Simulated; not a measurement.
Two structures of C₆H₁₆BN, closed shell, reached by relaxing down either side of one saddle point (PBE0-D4/def2-TZVP). Energies are electronic, without zero-point energy. Program: an electronic-structure code. Basis: def2-TZVPP and def2-QZVPP. Cores are frozen in the correlated methods. Extrapolation: Hartree–Fock as exp(−7.88 √X), correlation as X^−2.97. First:

B1  (0.719, 1.055, 0.810)
N2  (-0.237, 0.685, -0.146)
C3  (-0.654, -0.614, -0.681)
C4  (0.539, -1.361, -1.273)
C5  (-1.664, -0.346, -1.792)
C6  (-1.325, -1.452, 0.405)
H7  (-2.192, -0.924, 0.810)
C8  (1.667, 0.046, 1.573)
C9  (0.867, 2.598, 1.125)
H10  (-0.759, 1.446, -0.554)
H11  (1.292, -1.578, -0.515)
H12  (0.216, -2.309, -1.710)
H13  (1.009, -0.762, -2.056)
H14  (-1.214, 0.252, -2.589)
H15  (-2.534, 0.192, -1.403)
H16  (-2.016, -1.282, -2.229)
H17  (-1.663, -2.410, 0.000)
H18  (-0.641, -1.656, 1.230)
H19  (1.359, -0.999, 1.581)
H20  (2.664, 0.084, 1.116)
H21  (1.807, 0.364, 2.610)
H22  (0.590, 2.800, 2.166)
H23  (1.910, 2.920, 1.031)
H24  (0.260, 3.250, 0.491)
(Å)

Second:

```
atom    x (Å)    y (Å)    z (Å)
  B1   0.6964   1.5370   1.1901
  N2  -0.5689   1.2526   0.6707
  C3  -0.9671  -1.6604  -1.0867
  C4   0.4995  -1.8066  -1.3351
  C5  -1.7259  -0.8989  -2.1262
  C6  -1.5579  -2.1621  -0.0047
  H7  -0.9239   0.3143   0.5642
  C8   1.6392   0.3499   1.6322
  C9   1.1726   3.0363   1.3226
 H10  -1.2112   1.9684   0.3763
 H11   0.9907  -2.3814  -0.5497
 H12   0.6806  -2.3025  -2.2943
 H13   0.9774  -0.8232  -1.3924
 H14  -1.3221   0.1139  -2.2287
 H15  -2.7875  -0.8281  -1.8859
 H16  -1.6246  -1.3763  -3.1063
 H17  -2.6240  -2.0499   0.1616
 H18  -0.9961  -2.7115   0.7429
 H19   1.1679  -0.6345   1.5756
 H20   2.5393   0.3244   1.0072
 H21   1.9961   0.4939   2.6573
 H22   1.3779   3.2813   2.3706
 H23   2.1181   3.1937   0.7926
 H24   0.4534   3.7693   0.9463
```

Problem. Which bonds change from the first to the second?

Solution. C₆H₁₆BN ([CH3][B]([CH3])[NH][C]([CH3])([CH3])[CH3]) → C₂H₈BN ([CH3][B]([CH3])[NH2]) + C₄H₈ (C=C(C)C); bonds formed: N2–H7; bonds broken: N2–C3, C6–H7.

Problem. Give the saddle point's structure and its height above each. (To be estimated.)

Solution. Computed: 87.35 kcal/mol above the first and 74.90 kcal/mol above the second (CCSD(T) at an estimated basis limit (MP2 extrapolated from triple and quadruple zeta, plus CCSD(T) − MP2 in triple zeta)).
```
24
angstrom
B 0.6609 1.2138 0.9263
N -0.4208 0.7568 0.1400
C -0.7989 -1.1149 -0.8687
C 0.5871 -1.5238 -1.2118
C -1.6200 -0.5336 -1.9645
C -1.4545 -1.6513 0.2671
H -1.1112 -0.4173 0.6067
C 1.7185 0.1823 1.5139
C 0.8536 2.7474 1.2803
H -1.0098 1.4981 -0.2294
H 1.1745 -1.7532 -0.3260
H 0.5020 -2.4456 -1.8031
H 1.1023 -0.7745 -1.8104
H -1.0573 0.1737 -2.5719
H -2.5206 -0.0568 -1.5778
H -1.9384 -1.3661 -2.6047
H -2.5356 -1.7338 0.2373
H -0.9245 -2.3828 0.8664
H 1.3065 -0.8100 1.7163
H 2.5394 0.0468 0.7973
H 2.1805 0.5467 2.4356
H 0.7284 2.9026 2.3590
H 1.8760 3.0752 1.0566
H 0.1619 3.4200 0.7654
```

The T1 diagnostic stays at or below 0.015.

Labels in which every atom is bracketed show which atoms are joined, not bond orders.

For scale, one of the runs: CCSD(T)/def2-TZVPP, 472 basis functions (an equivalent command: `dft run in.yaml --threads 6 --backend cuda`). Time: 33 s of wall clock on 6 CPU threads and a share of one NVIDIA H100; the host was shared. Peak host memory: 1 GiB.
